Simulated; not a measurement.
Total energies of AlMe2Br (C2H6AlBr) from the program at PBE-D4/def2-TZVP, gas phase (1 Eh = 27.2114 eV = 2625.5 kJ/mol). The reference geometry is relaxed at PBE0-D4/def2-SVP.

```
                 state                     geometry  energy (Eh)
      charge 0 singlet                    reference  -2895.89467
      charge 1 doublet                    reference  -2895.55257
      charge 1 doublet  relaxed at PBE0-D4/def2-SVP  -2895.55918
free Al atom (doublet)                            –   -242.22759
 free C atom (triplet)                            –    -37.79597
 free H atom (doublet)                            –     -0.49962
free Br atom (doublet)                            –  -2573.72072
```

Task: Work out the vertical ionisation energy to the doublet.

Result: E(charge 1 doublet) − E(charge 0 singlet) = -2895.55257 − (-2895.89467) = 0.34210 Eh = 9.31 eV. For comparison, −ε of the highest occupied level is 6.53 eV at this level, 2.78 eV less.

Task: How much does the charge 1 doublet relax, and what is the adiabatic ionisation energy?

Result: Relaxation: -2895.55257 − (-2895.55918) = 0.00661 Eh = 0.18 eV. Adiabatic ionisation energy: 0.33549 Eh = 9.13 eV, without zero-point energy. 

Task: What is the binding energy per atom against free atoms?

Result: Atoms: 1 × (-242.22759) + 2 × (-37.79597) + 6 × (-0.49962) + 1 × (-2573.72072) = -2894.53797 Eh. Binding: -2894.53797 − (-2895.89467) = 1.35670 Eh = 36.92 eV, or 3.69 eV for each of 10 atoms (no zero-point energy, no counterpoise term).

Timing: 3 timed runs behind this (PBE-D4/def2-TZVP single point; inputs of 10 atoms) needed 1.4 to 2.5 s of wall time each, on 4 threads of Intel Xeon Platinum 8488C. Launch command: `dft run in.yaml --threads 4 --pin off --events-out ev --progress --plain --max-ram 3916MiB`. The hosts were shared, so the times are rough. The program was a development build.
